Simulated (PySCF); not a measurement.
# Ra: excitation energy

Ra [Rn] 7s2 (1S) → Ra [Rn] 7s1 7p1 (3P), as a difference of total energies. Computed with PySCF 2.14 in aug-cc-pwCVTZ-X2C (12s11p9d5f, 125 functions), with scalar relativity by spin-free X2C-1e. Correlated levels: valence: [Rn] frozen. The calculations carry no spin-orbit coupling.

```tsv
method	excitation energy (cm⁻¹)
UHF	8813.8
MP2 (valence)	11976
SCS-MP2 (valence)	12916
CCSD (valence)	12718
```

Errors of the correlated levels include the incompleteness of this basis and the frozen core.

With two correlated electrons CCSD is exact in that space.

For comparison: 15391 cm⁻¹ (measured; NIST levels, between the centres of gravity of the two terms).
